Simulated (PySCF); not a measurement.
Isomers of C2H12Si3. Theory: PBE0-D3(BJ)/def2-SVP geometry optimisation, gas phase in PySCF 2.14.0. Energies are electronic, without zero-point or thermal terms, for one conformer each. No frequencies were run at this level. Point groups hold within 0.08 Å.

**Question.** Rank from lowest to highest electronic energy at this level (kcal/mol).
A. `[SiH3:1][CH2:2][CH:3]([SiH3:4])[SiH3:5]` with Si1–C2–C3–Si4 68°
B. `C[Si](C)([SiH3])[SiH3]` (Si(SiH3)2Me2)

**Answer.** B (0.0), A (19.7).

```tsv
SMILES	E (Eh)	E rel (kcal/mol)	dipole (D)	point group	A, B, C (MHz)
C[Si](C)([SiH3])[SiH3]	-951.13160	0.0	1.36	–	2185, 1557, 1319
[SiH3]CC([SiH3])[SiH3]	-951.10013	19.7	0.51	C1	2966, 1338, 982.3
```

**Question.** How do the relative energies change in single points at PBE0/pcSseg-1 (no added dispersion term) on the same geometries?

**Answer.** 
```json
{"SMILES": "C[Si](C)([SiH3])[SiH3]", "PBE0-D3(BJ)/def2-SVP (kcal/mol)": "0.0", "PBE0/pcSseg-1 (kcal/mol)": "0.0", "shift": "0.0"}
{"SMILES": "[SiH3]CC([SiH3])[SiH3]", "PBE0-D3(BJ)/def2-SVP (kcal/mol)": "19.7", "PBE0/pcSseg-1 (kcal/mol)": "21.6", "shift": "+1.9"}
```

Each column counts from its own lowest isomer. The order is unchanged; the largest shift is 1.9 kcal/mol.

**Question.** As an exercise, what shares would exp(−E/RT) give at 2000 K from these electronic energies alone (no entropy, no degeneracies)?

**Answer.** RT = 3.974 kcal/mol: C[Si](C)([SiH3])[SiH3] 99.3 %, [SiH3]CC([SiH3])[SiH3] 0.7 %.

Wall times with 17 atoms in the input: PBE0/pcSseg-1 NMR shielding (2 runs), 18 to 27 s each; PBE0-D3(BJ)/def2-SVP geometry optimisation (2 runs), 42 to 77 s each. They ran on one thread of Arm Neoverse V1. This isn't a like-for-like benchmark. The hosts were shared with other jobs.
